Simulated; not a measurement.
Reactions of `C[CH2][GeH2][SiH3]`.

Computed with an electronic-structure code on PBE0-D4/def2-TZVP structures; ΔE is electronic, products minus reactants. CBS: MP2 limit from def2 TZ/QZ plus the TZ coupled-cluster correction, frozen cores. This one scheme is used for every species, atoms too. Functionals use def2-TZVPP. B3LYP here is the variant with VWN-RPA as its local correlation; programs differ in this. Open shells (•) are unrestricted, without spin–orbit coupling. Spin–orbit coupling would lower the free atoms: a little for C, Si; clearly for Ge. Elements past krypton have def2 core potentials. Bonds to Ge, Hf, Se are less sure, by a few kJ/mol each and by 10 to 20 or more in all where they break to atoms, as the def2 sets lack core-valence functions. Scalar relativity is left out up to krypton. One conformer a species, not always the lowest. Close contacts that the SMILES don't draw, and that count in the energies: H···Hf 2.67 Å in `CC[Se][Hf]([Cl])([Cl])[Cl]`.

| reaction | CCSD(T)/CBS(def2) (kJ/mol) |
| --- | --- |
| `C[CH2][GeH2][SiH3]` + H₂O → `O[CH2][GeH2][SiH3]` + CH₄ | 61 |
| `C[CH2][GeH2][SiH3]` + NH₃ → `N[CH2][GeH2][SiH3]` + CH₄ | ? |
| `C[CH2][GeH2][SiH3]` → 2 C• + Ge• + 10 H• + Si• | ? |
| `C[CH2][GeH2][SiH3]` + HCl → `[SiH3][GeH2][Cl]` + `CC` | -87 |
| `C[CH2][GeH2][SiH3]` + `[Cl][Hf]([Cl])([Cl])[SeH]` → `CC[Se][Hf]([Cl])([Cl])[Cl]` + `[SiH3][GeH3]` | 18 |
| `C[CH2][GeH2][SiH3]` + `O[SiH3]` → `[SiH3][O][GeH2][SiH3]` + `CC` | -50 |
| `C[CH2][GeH2][SiH3]` + H–F → `[F][GeH2][SiH3]` + `CC` | -61 |
| `C[CH2][GeH2][SiH3]` + `C#CO` → `C#C[O][GeH2][SiH3]` + `CC` | -56 |
| `C[CH2][GeH2][SiH3]` → `C[CH2][GeH]` + SiH₄ | ? |
| `C[CH2][GeH2][SiH3]` + `[CH3][Al]([OH])[OH]` → `[CH3][Al]([OH])[O][SiH3]` + `C[CH2][GeH3]` | -93 |

Task: Fill in the missing values. (Estimate.)

Result: Computed: `C[CH2][GeH2][SiH3]` + NH₃ → `N[CH2][GeH2][SiH3]` + CH₄: +37.4 kJ/mol; `C[CH2][GeH2][SiH3]` → 2 C• + Ge• + 10 H• + Si•: +4635.2 kJ/mol; `C[CH2][GeH2][SiH3]` → `C[CH2][GeH]` + SiH₄: +181.8 kJ/mol.

Largest T1 diagnostic: 0.014, for `[Cl][Hf]([Cl])([Cl])[SeH]`.

Wall times of runs on species here (2 to 14 atoms): PBE0-D4/def2-TZVPP single point (23 runs), 0.15 to 6.5 s each on 2 to 4 threads, plus one NVIDIA H100 GPU for 2 of the runs; PBE0-D4/def2-TZVP vibrational analysis (19 runs), 0.8 s to 4 min each on 2 to 4 threads, plus one NVIDIA H100 GPU for one of the runs. They ran on various AMD EPYC, Arm Neoverse and Intel Xeon processors (where recorded). Some hosts and some GPUs were shared, and the program was a development build.
